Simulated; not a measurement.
Nudged elastic band run: CHAlSSe

input.yaml

```yaml
crystal:
  periodic: [false, false, false]
  atoms:
    - { symbol: Se, position_ang: [-2.58693, -0.215829, -0.084571] }
    - { symbol: C, position_ang: [-0.832999, -0.192174, -0.018279] }
    - { symbol: Al, position_ang: [0.948468, 0.477208, -0.035849] }
    - { symbol: S, position_ang: [0.341254, -1.594507, 0.212435] }
    - { symbol: H, position_ang: [2.180106, 1.451702, -0.115136] }
magnetization:
  spin_polarized: true
basis:
  gaussian: { orbitals: def2-SVP }
hamiltonian:
  xc: r2scan
  dispersion: d4
neb:
  order_check: false
  images: 5
  f_tol: 0.05
  max_iterations: 60
  final_atoms:
    - { symbol: Se, position_ang: [-0.74721886, 1.42035114, -0.22677672] }
    - { symbol: C, position_ang: [-0.24734799, -0.319795, 0.02161741] }
    - { symbol: Al, position_ang: [-0.82486451, -2.28720845, 0.25717421] }
    - { symbol: S, position_ang: [1.28119605, -0.9662687, 0.16704714] }
    - { symbol: H, position_ang: [0.58813431, 2.07932102, -0.26046205] }
  initial_path:
    images:
      - { positions_ang: [[-2.58693, -0.215829, -0.084571], [-0.832999, -0.192174, -0.018279], [0.948468, 0.477208, -0.035849], [0.341254, -1.594507, 0.212435], [2.180106, 1.451702, -0.115136]] }
      - { positions_ang: [[-2.27029311, 0.08997127, -0.13088636], [-0.75111372, -0.23690507, 0.01504745], [1.08660631, 0.42930253, 0.00891556], [0.49317361, -1.59666833, 0.20531696], [1.49152591, 1.24069961, -0.13979361]] }
      - { positions_ang: [[-1.95365623, 0.39577154, -0.17720173], [-0.66922844, -0.28163614, 0.0483739], [1.22474462, 0.38139706, 0.05368012], [0.64509323, -1.59882967, 0.19819892], [0.80294583, 1.02969721, -0.16445122]] }
      - { positions_ang: [[-1.63701934, 0.70157181, -0.22351709], [-0.58734316, -0.32636721, 0.08170035], [1.36288293, 0.33349158, 0.09844469], [0.79701284, -1.600991, 0.19108088], [0.11436574, 0.81869482, -0.18910882]] }
      - { positions_ang: [[-1.34041918, 0.94116492, -0.22460363], [-0.47401144, -0.32417647, 0.06167271], [0.63363378, -0.5400751, 0.15135453], [0.95840724, -1.3894169, 0.18306963], [0.27228859, 1.23890355, -0.21289323]] }
      - { positions_ang: [[-1.04381902, 1.18075803, -0.22569017], [-0.36067971, -0.32198573, 0.04164506], [-0.09561537, -1.41364177, 0.20426437], [1.11980165, -1.1778428, 0.17505839], [0.43021145, 1.65911228, -0.23667764]] }
      - { positions_ang: [[-0.74721886, 1.42035114, -0.22677672], [-0.24734799, -0.319795, 0.02161741], [-0.82486451, -2.28720845, 0.25717421], [1.28119605, -0.9662687, 0.16704714], [0.58813431, 2.07932102, -0.26046205]] }
```

Launched with:

```bash
$ dft run input.yaml --threads 2 --pin off --max-ram 3072MiB --backend cpu --events-out ev --progress --plain --runs-dir out
```

Output, in part (warnings, iteration lines):

```
NEB end point (image 0): max|allowed force component| = 6.223e-3 eV/Å (the criterion of neb.relax_end_points is 1.000e-2)
NEB end point (image 6): max|allowed force component| = 3.206e-3 eV/Å (the criterion of neb.relax_end_points is 1.000e-2)
NEB iter   1: max|band force component| = 2.475e2 eV/Å  barrier→ = 117.0729 eV  barrier← = 116.8859 eV  Δτ_max = 0.1974 Å  (1425 SCF iters)
NEB iter   2: max|band force component| = 1.180e2 eV/Å  barrier→ = 64.5706 eV  barrier← = 64.3836 eV  Δτ_max = 0.1946 Å  (487 SCF iters)
NEB iter   3: max|band force component| = 7.294e1 eV/Å  barrier→ = 36.8716 eV  barrier← = 36.6846 eV  Δτ_max = 0.2000 Å  (369 SCF iters)
NEB iter   4: max|band force component| = 3.924e1 eV/Å  barrier→ = 21.2070 eV  barrier← = 21.0199 eV  Δτ_max = 0.2000 Å  (289 SCF iters)
NEB iter   5: max|band force component| = 1.979e1 eV/Å  barrier→ = 9.8859 eV  barrier← = 9.6989 eV  Δτ_max = 0.1897 Å  (312 SCF iters)
NEB iter   6: max|band force component| = 8.722e0 eV/Å  barrier→ = 4.7425 eV  barrier← = 4.5555 eV  Δτ_max = 0.1966 Å  (282 SCF iters)
NEB iter   7: max|band force component| = 3.570e0 eV/Å  barrier→ = 3.7083 eV  barrier← = 3.5213 eV  Δτ_max = 0.1985 Å  (299 SCF iters)
NEB iter   8: max|band force component| = 1.838e0 eV/Å  barrier→ = 3.5699 eV  barrier← = 3.3829 eV  Δτ_max = 0.1993 Å  (417 SCF iters)
NEB iter   9: max|band force component| = 1.734e0 eV/Å  barrier→ = 3.3929 eV  barrier← = 3.2059 eV  Δτ_max = 0.1026 Å  (370 SCF iters)
NEB iter  10: max|band force component| = 1.655e0 eV/Å  barrier→ = 3.1919 eV  barrier← = 3.0049 eV  Δτ_max = 0.0998 Å  (418 SCF iters)
NEB iter  11: max|band force component| = 1.374e0 eV/Å  barrier→ = 2.8151 eV  barrier← = 2.6281 eV  Δτ_max = 0.1035 Å  (393 SCF iters)
NEB iter  12: max|band force component| = 1.302e0 eV/Å  barrier→ = 2.6537 eV  barrier← = 2.4666 eV  Δτ_max = 0.1038 Å  (402 SCF iters)
NEB iter  13: max|band force component| = 1.393e0 eV/Å  barrier→ = 2.4926 eV  barrier← = 2.3056 eV  Δτ_max = 0.0981 Å  (306 SCF iters)
NEB iter  14: max|band force component| = 1.378e0 eV/Å  barrier→ = 2.2624 eV  barrier← = 2.0754 eV  Δτ_max = 0.0999 Å  (265 SCF iters)
NEB iter  15: max|band force component| = 1.070e0 eV/Å  barrier→ = 2.2680 eV  barrier← = 2.0810 eV  Δτ_max = 0.1910 Å  (264 SCF iters)
NEB iter  16: max|band force component| = 1.172e0 eV/Å  barrier→ = 2.4756 eV  barrier← = 2.2885 eV  Δτ_max = 0.1975 Å  (253 SCF iters)
NEB iter  17: max|band force component| = 1.285e0 eV/Å  barrier→ = 2.8973 eV  barrier← = 2.7102 eV  Δτ_max = 0.1983 Å  (256 SCF iters)
NEB iter  18: max|band force component| = 1.346e0 eV/Å  barrier→ = 3.2292 eV  barrier← = 3.0421 eV  Δτ_max = 0.2000 Å  (266 SCF iters)
NEB iter  19: max|band force component| = 2.848e0 eV/Å  barrier→ = 2.9541 eV  barrier← = 2.7671 eV  Δτ_max = 0.1020 Å  (315 SCF iters)
NEB iter  20: max|band force component| = 2.198e0 eV/Å  barrier→ = 2.4797 eV  barrier← = 2.2927 eV  Δτ_max = 0.1002 Å  (265 SCF iters)
NEB iter  21: max|band force component| = 2.429e0 eV/Å  barrier→ = 2.0733 eV  barrier← = 1.8863 eV  Δτ_max = 0.1012 Å  (324 SCF iters)
NEB iter  22: max|band force component| = 2.904e0 eV/Å  barrier→ = 1.9565 eV  barrier← = 1.7695 eV  Δτ_max = 0.1997 Å  (398 SCF iters)
NEB iter  23: max|band force component| = 2.740e0 eV/Å  barrier→ = 1.8739 eV  barrier← = 1.6869 eV  Δτ_max = 0.1989 Å  (372 SCF iters)
NEB iter  24: max|band force component| = 2.753e0 eV/Å  barrier→ = 1.7527 eV  barrier← = 1.5657 eV  Δτ_max = 0.2000 Å  (326 SCF iters)
NEB iter  25: max|band force component| = 2.263e0 eV/Å  barrier→ = 1.7162 eV  barrier← = 1.5292 eV  Δτ_max = 0.1954 Å  (297 SCF iters)
NEB iter  26: max|band force component| = 1.693e0 eV/Å  barrier→ = 1.5037 eV  barrier← = 1.3167 eV  Δτ_max = 0.2000 Å  (267 SCF iters)
NEB iter  27: max|band force component| = 1.741e0 eV/Å  barrier→ = 1.4220 eV  barrier← = 1.2350 eV  Δτ_max = 0.2000 Å  (267 SCF iters)
NEB iter  28: max|band force component| = 8.761e0 eV/Å  barrier→ = 1.4614 eV  barrier← = 1.2744 eV  Δτ_max = 0.0926 Å  (356 SCF iters)
NEB iter  29: max|band force component| = 3.535e0 eV/Å  barrier→ = 1.4622 eV  barrier← = 1.2752 eV  Δτ_max = 0.0526 Å  (295 SCF iters)
NEB iter  30: max|band force component| = 1.359e0 eV/Å  barrier→ = 1.4664 eV  barrier← = 1.2794 eV  Δτ_max = 0.0480 Å  (422 SCF iters)
NEB iter  31: max|band force component| = 6.765e-1 eV/Å  barrier→ = 1.4724 eV  barrier← = 1.2854 eV  Δτ_max = 0.0569 Å  (364 SCF iters)
NEB iter  32: max|band force component| = 6.647e-1 eV/Å  barrier→ = 1.4822 eV  barrier← = 1.2952 eV  Δτ_max = 0.0187 Å  (272 SCF iters)
NEB iter  33: max|band force component| = 6.787e-1 eV/Å  barrier→ = 1.4871 eV  barrier← = 1.3001 eV  Δτ_max = 0.0167 Å  (236 SCF iters)
NEB iter  34: max|band force component| = 6.892e-1 eV/Å  barrier→ = 1.4917 eV  barrier← = 1.3047 eV  Δτ_max = 0.0143 Å  (239 SCF iters)
NEB iter  35: max|band force component| = 6.981e-1 eV/Å  barrier→ = 1.4963 eV  barrier← = 1.3093 eV  Δτ_max = 0.0133 Å  (245 SCF iters)
NEB iter  36: max|band force component| = 7.051e-1 eV/Å  barrier→ = 1.5008 eV  barrier← = 1.3138 eV  Δτ_max = 0.0108 Å  (246 SCF iters)
NEB iter  37: max|band force component| = 7.100e-1 eV/Å  barrier→ = 1.5050 eV  barrier← = 1.3180 eV  Δτ_max = 0.0101 Å  (245 SCF iters)
NEB iter  38: max|band force component| = 7.189e-1 eV/Å  barrier→ = 1.5092 eV  barrier← = 1.3222 eV  Δτ_max = 0.0092 Å  (246 SCF iters)
NEB iter  39: max|band force component| = 7.288e-1 eV/Å  barrier→ = 1.5133 eV  barrier← = 1.3263 eV  Δτ_max = 0.0136 Å  (247 SCF iters)
NEB iter  40: max|band force component| = 7.312e-1 eV/Å  barrier→ = 1.5188 eV  barrier← = 1.3318 eV  Δτ_max = 0.0078 Å  (256 SCF iters)
NEB iter  41: max|band force component| = 7.355e-1 eV/Å  barrier→ = 1.5231 eV  barrier← = 1.3361 eV  Δτ_max = 0.0076 Å  (245 SCF iters)
NEB iter  42: max|band force component| = 7.390e-1 eV/Å  barrier→ = 1.5271 eV  barrier← = 1.3401 eV  Δτ_max = 0.0112 Å  (237 SCF iters)
NEB iter  43: max|band force component| = 7.421e-1 eV/Å  barrier→ = 1.5329 eV  barrier← = 1.3459 eV  Δτ_max = 0.0105 Å  (247 SCF iters)
NEB iter  44: max|band force component| = 7.470e-1 eV/Å  barrier→ = 1.5393 eV  barrier← = 1.3523 eV  Δτ_max = 0.0099 Å  (250 SCF iters)
NEB iter  45: max|band force component| = 7.527e-1 eV/Å  barrier→ = 1.5458 eV  barrier← = 1.3588 eV  Δτ_max = 0.0097 Å  (244 SCF iters)
NEB iter  46: max|band force component| = 7.615e-1 eV/Å  barrier→ = 1.5526 eV  barrier← = 1.3655 eV  Δτ_max = 0.0096 Å  (239 SCF iters)
NEB iter  47: max|band force component| = 7.696e-1 eV/Å  barrier→ = 1.5596 eV  barrier← = 1.3726 eV  Δτ_max = 0.0094 Å  (239 SCF iters)
NEB iter  48: max|band force component| = 7.776e-1 eV/Å  barrier→ = 1.5671 eV  barrier← = 1.3800 eV  Δτ_max = 0.0094 Å  (231 SCF iters)
NEB iter  49: max|band force component| = 7.888e-1 eV/Å  barrier→ = 1.5748 eV  barrier← = 1.3878 eV  Δτ_max = 0.0092 Å  (233 SCF iters)
NEB iter  50: max|band force component| = 7.969e-1 eV/Å  barrier→ = 1.5823 eV  barrier← = 1.3953 eV  Δτ_max = 0.0090 Å  (231 SCF iters)
NEB iter  51: max|band force component| = 8.056e-1 eV/Å  barrier→ = 1.5898 eV  barrier← = 1.4028 eV  Δτ_max = 0.0095 Å  (245 SCF iters)
NEB iter  52: max|band force component| = 8.130e-1 eV/Å  barrier→ = 1.5979 eV  barrier← = 1.4109 eV  Δτ_max = 0.0077 Å  (254 SCF iters)
NEB iter  53: max|band force component| = 8.216e-1 eV/Å  barrier→ = 1.6051 eV  barrier← = 1.4181 eV  Δτ_max = 0.0078 Å  (223 SCF iters)
NEB iter  54: max|band force component| = 8.249e-1 eV/Å  barrier→ = 1.6121 eV  barrier← = 1.4250 eV  Δτ_max = 0.0078 Å  (239 SCF iters)
NEB iter  55: max|band force component| = 8.311e-1 eV/Å  barrier→ = 1.6197 eV  barrier← = 1.4327 eV  Δτ_max = 0.0079 Å  (242 SCF iters)
NEB iter  56: max|band force component| = 8.369e-1 eV/Å  barrier→ = 1.6275 eV  barrier← = 1.4404 eV  Δτ_max = 0.0081 Å  (242 SCF iters)
NEB iter  57: max|band force component| = 8.434e-1 eV/Å  barrier→ = 1.6357 eV  barrier← = 1.4487 eV  Δτ_max = 0.0079 Å  (240 SCF iters)
NEB iter  58: max|band force component| = 8.505e-1 eV/Å  barrier→ = 1.6438 eV  barrier← = 1.4568 eV  Δτ_max = 0.0084 Å  (243 SCF iters)
NEB iter  59: max|band force component| = 8.613e-1 eV/Å  barrier→ = 1.6535 eV  barrier← = 1.4665 eV  Δτ_max = 0.0088 Å  (248 SCF iters)
NEB iter  60: max|band force component| = 8.711e-1 eV/Å  barrier→ = 1.6643 eV  barrier← = 1.4773 eV  Δτ_max = 0.0072 Å  (247 SCF iters)
Error: NEB band did not converge after 60 iterations: max|band force component| = 8.71e-1 eV/Å (threshold 5.0e-2); raise `neb.max_iterations` in a new run, which can start from the last band evaluated (`neb.initial_path`, with `crystal.atoms` and `neb.final_atoms` set to its first and last images), …
```

The run ended unconverged. The band didn't meet its force threshold, so its energies are provisional: the largest band force was still 0.87 eV/Å, and over the last iterations the top moved between 1.64 and 1.66 eV. Neighbouring images lie up to 2.1 Å apart, so the band is torn or far too coarse. Inner images lie below an end point, which means an intermediate or an end that isn't the lowest structure nearby.

Final band (atoms are numbered from 1 in the order of the input):

```csv
image,path coordinate (Å),energy (eV),Al3–H5 (Å),Se1–H5 (Å)
0,0.00,0.00,1.57,5.05
1,1.85,0.64,1.59,4.15
2,3.69,-0.22,2.41,2.56
3,5.54,1.36,3.98,1.51
4,7.46,1.66,4.30,1.54
5,9.49,0.38,4.14,1.50
6,11.55,0.19,4.62,1.49
```

The run took 24 min on 2 threads of Intel(R) Xeon(R) 6975P-C (Granite Rapids), with other jobs on the host, peak memory 0.29 GiB.
